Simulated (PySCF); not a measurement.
Isomers of C7H9FSi, mass 140.046 u with the commonest isotopes. Level of theory: PBE0/pcSseg-1 in PySCF (dipole) on a GFN2-xTB geometry, gas phase. One conformer each, none proved a minimum here; rigid rotors.

Problem. Order these by out-of-plane moment Σ m c² = (Ia + Ib − Ic)/2, smallest first.
A. `[CH3:1][C:2]#[C:3][C@@H:4]1[SiH2:5][CH:6]=[CH:7][C@@H:8]1[F:9]` with C3–C4–Si5–C6 -93°, C4–Si5–C6–C7 -14°, C6–C7–C8–F9 148°, C3–C4–C8–C7 86°
B. `[CH3:1][C:2]#[C:3][C:4]1=[C:5]([F:6])[CH2:7][CH2:8][SiH2:9]1` with C4–C5–C7–C8 11°, C5–C7–C8–Si9 -15°, C7–C8–Si9–C4 13°, C3–C4–Si9–C8 173°
C. `[CH:1]#[C:2][C@@H:3]1[SiH2:4]/[C:5](=[CH:6]/[CH3:7])[C@H:8]1[F:9]` with C2–C3–Si4–C5 -126°, C3–Si4–C5–C6 -170°, Si4–C5–C8–F9 -128°, C2–C3–C8–C5 131°
D. `[CH3:1]/[CH:2]=[CH:3]\[C:4]1=[C:5]([F:6])[CH:7]=[CH:8][SiH2:9]1` with C2–C3–C4–C5 180°
E. `[C@@]1([SiH3])(C#CC=C)C[C@H]1F`
F. `[CH:1]#[C:2][Si@H:3]1[C@H:4]([C:5](=[CH2:6])[CH3:7])[C@@H:8]1[F:9]` with Si3–C4–C5–C6 151°
G. `C[C@@H]1[SiH2]C=C1C#CCF`
H. `[CH2:1]=[C:2]([F:3])[C:4](=[CH2:5])[C:6]#[C:7][CH2:8][SiH3:9]` with C1–C2–C4–C5 -178°
I. `[F:1][CH2:2][C:3]1=[CH:4][C@@:5]2([SiH3:6])[CH:7]=[CH:8][C@@H:9]12` with F1–C2–C3–C4 125°

Solution. D (4.56 u·Å²), B (8.28 u·Å²), H (11.91 u·Å²), G (16.70 u·Å²), E (39.78 u·Å²), C (42.96 u·Å²), I (56.34 u·Å²), A (65.45 u·Å²), F (67.23 u·Å²).

Problem. Order these by rotational constant A, largest first.
A. `C=CC#C[C@@]1([SiH3])C[C@H]1F`
B. `[CH2:1]=[C:2]([F:3])[C:4](=[CH2:5])[C:6]#[C:7][CH2:8][SiH3:9]` with C1–C2–C4–C5 -178°
C. `[CH3:1][C:2]#[C:3][C@@H:4]1[SiH2:5][CH:6]=[CH:7][C@@H:8]1[F:9]` with C3–C4–Si5–C6 -93°, C4–Si5–C6–C7 -14°, C6–C7–C8–F9 148°, C3–C4–C8–C7 86°
D. `[CH:1]#[C:2][C@@H:3]1[SiH2:4]/[C:5](=[CH:6]/[CH3:7])[C@H:8]1[F:9]` with C2–C3–Si4–C5 -126°, C3–Si4–C5–C6 -170°, Si4–C5–C8–F9 -128°, C2–C3–C8–C5 131°
E. `[F:1][CH2:2][C:3]1=[CH:4][C@@:5]2([SiH3:6])[CH:7]=[CH:8][C@@H:9]12` with F1–C2–C3–C4 125°
F. `C[C@@H]1[SiH2]C=C1C#CCF`
G. `[CH3:1]/[CH:2]=[CH:3]\[C:4]1=[C:5]([F:6])[CH:7]=[CH:8][SiH2:9]1` with C2–C3–C4–C5 180°

Solution. F (3511 MHz), B (2868 MHz), E (2494 MHz), D (2244 MHz), G (2050 MHz), C (1858 MHz), A (1818 MHz).

Problem. Order these by radius of gyration √(Σ m r²/M), smallest first.
A. `C(#C[C@]1(C[C@H]1F)[SiH3])C=C`
B. `[CH:1]#[C:2][C@@H:3]1[SiH2:4]/[C:5](=[CH:6]/[CH3:7])[C@H:8]1[F:9]` with C2–C3–Si4–C5 -126°, C3–Si4–C5–C6 -170°, Si4–C5–C8–F9 -128°, C2–C3–C8–C5 131°
C. `[CH2:1]=[C:2]([F:3])[C:4](=[CH2:5])[C:6]#[C:7][CH2:8][SiH3:9]` with C1–C2–C4–C5 -178°
D. `[CH3:1]/[CH:2]=[CH:3]\[C:4]1=[C:5]([F:6])[CH:7]=[CH:8][SiH2:9]1` with C2–C3–C4–C5 180°
E. `[CH:1]#[C:2][Si@H:3]1[C@H:4]([C:5](=[CH2:6])[CH3:7])[C@@H:8]1[F:9]` with Si3–C4–C5–C6 151°
F. `[CH3:1][C:2]#[C:3][C:4]1=[C:5]([F:6])[CH2:7][CH2:8][SiH2:9]1` with C4–C5–C7–C8 11°, C5–C7–C8–Si9 -15°, C7–C8–Si9–C4 13°, C3–C4–Si9–C8 173°

Solution. D (2.208 Å), B (2.265 Å), E (2.333 Å), F (2.406 Å), A (2.488 Å), C (2.736 Å).

```tsv
SMILES	point group	Ia (u·Å²)	Ib (u·Å²)	Ic (u·Å²)	κ	μa (D)	μb (D)	μc (D)
C#C[C@@H]1[SiH2]/C(=C/C)[C@H]1F	C1	225.23	536.47	675.77	-0.74	1.22	1.58	0.76
C=CC#C[C@@]1([SiH3])C[C@H]1F	C1	277.98	628.78	827.19	-0.68	0.88	1.22	0.72
FCC1=C[C@@]2([SiH3])C=C[C@@H]12	C1	202.60	564.30	654.23	-0.86	0.61	1.17	1.34
C/C=C\C1=C(F)C=C[SiH2]1	–	246.51	440.87	678.26	-0.39	0.35	1.65	0.01
C=C(F)C(=C)C#CC[SiH3]	C1	176.22	884.19	1036.60	-0.93	2.23	0.54	0.17
C#C[Si@H]1[C@H](C(=C)C)[C@@H]1F	C1	223.50	605.87	694.91	-0.86	1.50	1.15	0.10
CC#CC1=C(F)CC[SiH2]1	C1	222.27	596.84	802.54	-0.74	0.88	0.85	0.04
C[C@@H]1[SiH2]C=C1C#CCF	C1	143.96	901.18	1011.73	-0.96	0.69	1.19	0.39
CC#C[C@@H]1[SiH2]C=C[C@@H]1F	C1	271.95	484.79	625.84	-0.55	0.82	1.20	0.29
```

Timing: 9 timed runs behind this (PBE0/pcSseg-1 NMR shielding; inputs of 18 atoms) took 41 to 93 s of wall time each (median 70 s), on one thread of Arm Neoverse N1 or Arm Neoverse V1. The hosts were shared with other jobs.
